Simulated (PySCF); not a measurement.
**Assigning NMR signals**

Geometry (Å), atoms numbered from 1 in this order:
```xyz
15

C    -1.4305    0.8758   -1.0049
C    -0.4797   -0.1636   -0.4221
C    -0.9775   -0.6991    0.9159
O     0.7772    0.4460   -0.2426
Si    2.2678   -0.1111   -0.4777
Cl    3.3963    1.4473    0.0485
H    -2.4013    0.4296   -1.2010
H    -1.0249    1.2671   -1.9344
H    -1.5482    1.6985   -0.3045
H    -0.3733   -0.9985   -1.1284
H    -0.2715   -1.4245    1.3130
H    -1.0722    0.1186    1.6260
H    -1.9453   -1.1770    0.7915
H     2.4972   -0.4450   -1.8819
H     2.5814   -1.2561    0.3751
```

[PySCF: GIAO PBE0/pcSseg-1 shieldings; structure optimised with GFN2-xTB; one computed conformer; relativity neglected; in vacuum; averaged over atoms made equivalent by symmetry, fast rotation or ring inversion]

Referencing at the same level of theory: $^{13}$C (σ = 186.93 ppm), $^{1}$H (σ = 31.72 ppm) against TMS.

Problem. Assign these signals to the numbered atoms. $^{13}$C{$^{1}$H} NMR (computed): δ 68.4, 27.0.

Solution. 
| δ (ppm) | atoms | environment | reason |
| --- | --- | --- | --- |
| 68.4 | C2 | sp3 CH bonded to O | deshielded by the electronegative neighbour |
| 27.0 | C1/C3 | methyl carbon | aliphatic region, no heteroatom directly attached |

Problem. Assign these signals to the numbered atoms. $^{1}$H NMR (400 MHz, computed): δ 5.34 (s, 2H), 4.08 (sept, 1H), 1.30 (d, 6H).

Solution. 
5.34 → H14/H15, hydrogen on a silicon bonded to Cl, O
4.08 → H10, hydrogen on an sp3 CH bonded to O: its carbon carries O, hence the downfield position
1.30 → H7/H8/H9/H11/H12/H13, hydrogen on a methyl carbon

Shifts are as computed. Against solution values, carbons near 30 ppm lie about +3 ppm off and those near 130 ppm about +5 ppm. Of 1211 compounds with measured shifts, 218 miss one by over three times the rms of a fit or turn the order of signals round; such compounds aren't used in these exercises. Multiplicities follow the n + 1 count of equivalent neighbours, as no J values were calculated; m marks all less simple cases, F and P coupling included.

Timing: the PBE0/pcSseg-1 NMR shielding run behind this (15 atoms in its input) took 55 s (wall time) on one thread (processor not recorded).
